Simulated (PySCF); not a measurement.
## Core-level binding energies of benzylamine

Benzylamine, C7H9N.
Geometry (PBE0-D3(BJ)/def2-SVP, Å), atoms numbered from 1 in this order:
```
atom  x, y, z in Å
N1     2.753   -0.123    0.455
C2     1.836    0.905   -0.012
C3     0.389    0.479   -0.103
C4    -0.113   -0.114   -1.268
C5    -1.426   -0.577   -1.329
C6    -2.263   -0.450   -0.220
C7    -1.779    0.142    0.945
C8    -0.464    0.602    0.999
H9     2.694   -0.936   -0.157
H10    2.455   -0.454    1.372
H11    2.179    1.250   -1.001
H12    1.920    1.774    0.661
H13    0.537   -0.210   -2.143
H14   -1.801   -1.033   -2.248
H15   -3.294   -0.809   -0.267
H16   -2.431    0.252    1.815
H17   -0.092    1.073    1.915
```

The calculation used delta-SCF UKS SCAN, pcX-2 on the ionised atom, pcseg-1 elsewhere, spin-free X2C in PySCF. Vertical ΔSCF values, vacuum level as zero.

Give the core binding energies atom by atom.

```tsv
atom(s)	bonded to	level	binding energy (eV)	above the level's lowest (eV)	count
N1	C and 2 H	N 1s	404.80	0.00	1
C2	N, C and 2 H	C 1s	291.39	+1.28	1
C5/C7	2 C (aromatic in the SMILES) and H	C 1s	290.22	+0.11	2
C3	2 C (aromatic in the SMILES) and C	C 1s	290.17	+0.06	1
C6	2 C (aromatic in the SMILES) and H	C 1s	290.12	+0.01	1
C4/C8	2 C (aromatic in the SMILES) and H	C 1s	290.11	0.00	2
```

The listed C 1s values span 1.28 eV, from C4/C8 (bonded to 2 C (aromatic in the SMILES) and H) to C2 (bonded to N, C and 2 H). The widest gap between neighbouring values is 1.17 eV, between 290.22 and 291.39 eV. Summing the Pauling electronegativity differences to the bonded atoms, each weighted by its formal bond order, gives -0.35 for the lowest site and -0.21 for the highest; the largest sum, 0.00, belongs to C3, 1.22 eV below the top. The values 290.11 and 290.12 eV; the values 290.17 and 290.22 eV lie too close for their order to be trusted.

Which effective nuclear charge Zeff reproduces each element's mean 1s value in the hydrogen-like formula E = 13.606 eV × Zeff²?

C (Z = 6): mean 290.3 eV, Zeff = 4.62, Z − Zeff = 1.38; N (Z = 7): mean 404.8 eV, Zeff = 5.45, Z − Zeff = 1.55. Means run over the listed sites, weighted by atom count.

Which photon wavelength matches the C 1s of C4/C8 threshold?

λ = hc/E = 12398.42 eV Å / 290.11 eV = 42.737 Å.

Atoms equivalent by their bonding share one computed value, that of the first of them. Spin contamination (⟨S²⟩ against 0.75 for a pure doublet) is marked for C 1s of C3 (0.86), which makes this value less certain. Isolated species at its PBE0-D3(BJ)/def2-SVP geometry (one conformer only).

The PySCF run behind this (17 atoms in its input) took 56 s of wall time on one thread (processor not recorded).
